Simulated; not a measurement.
Reactions of CH$_{7}$BOSi (`CB[SiH2]O`).

Gas-phase electronic energies from the program, PBE0-D4/def2-TZVP geometries. CBS: MP2 limit from def2 TZ/QZ plus the TZ coupled-cluster correction, frozen cores. This one scheme is used for every species. DFT in def2-TZVPP. Triplets are unrestricted, without spin–orbit coupling. Scalar relativity is left out up to krypton. One conformer a species, not always the lowest.

| reaction | CCSD/CBS(def2) (kcal/mol) | B2PLYP (kcal/mol) | ωB97M-V (kcal/mol) | MP2/CBS(def2) (kcal/mol) | CCSD(T)/CBS(def2) (kcal/mol) |
| --- | --- | --- | --- | --- | --- |
| `CB[SiH2]O` + H₂S → `CB[SiH2]S` + H₂O | 4.8 | 6.3 | 5.2 | 3.2 | 4.1 |
| `CB[SiH2]O` + `O[SiH](F)F` → `O[SiH2]O[SiH](F)F` + `BC` | -37.5 | -37.5 | -36.7 | -38.4 | -36.7 |
| `CB[SiH2]O` + `[ZnH2]` → `O[SiH2][BH][ZnH]` + CH₄ | 0.4 | 1.2 | 1.9 | 0.6 | 0.2 |
| `CB[SiH2]O` → `[CH2]` (triplet) + `B[SiH2]O` | 113.3 | 114.2 | 117.4 | 119.5 | 116.2 |
| `CB[SiH2]O` + `OCS` → `O[SiH2]OCS` + `BC` | -35.7 | -36.4 | -36.5 | -38.0 | -35.8 |
| `CB[SiH2]O` → `BC` + `O[SiH]` | 37.7 | 35.9 | 35.9 | 40.4 | 38.1 |
| `CB[SiH2]O` + H₂ → `B[SiH2]O` + CH₄ | -5.1 | -5.2 | -3.8 | -3.1 | -4.1 |
| `CB[SiH2]O` + `BS` → `BS[SiH2]BC` + H₂O | 6.5 | 8.4 | 7.1 | 4.1 | 5.3 |
| `CB[SiH2]O` + `NCF` → `CBNCF` + silanol | -38.4 | -39.3 | -38.9 | -40.0 | -38.4 |
| `CB[SiH2]O` + `C[SiH2]N` → `C[SiH2]N[SiH2]O` + `BC` | -25.2 | -25.1 | -25.4 | -27.1 | -25.1 |

Largest T1 diagnostic: 0.016, for `[ZnH2]`.

Wall times of runs on species here (2 to 14 atoms): PBE0-D4/def2-TZVPP single point (23 runs), 0.05 to 7 s each on 2 to 4 threads, plus one NVIDIA H100 GPU for one of the runs; PBE0-D4/def2-TZVP vibrational analysis (17 runs), 0.15 s to 2.7 min each on 2 to 4 threads. They ran on various AMD EPYC, Arm Neoverse and Intel Xeon processors (where recorded). Some hosts and some GPUs were shared, and the program was a development build.
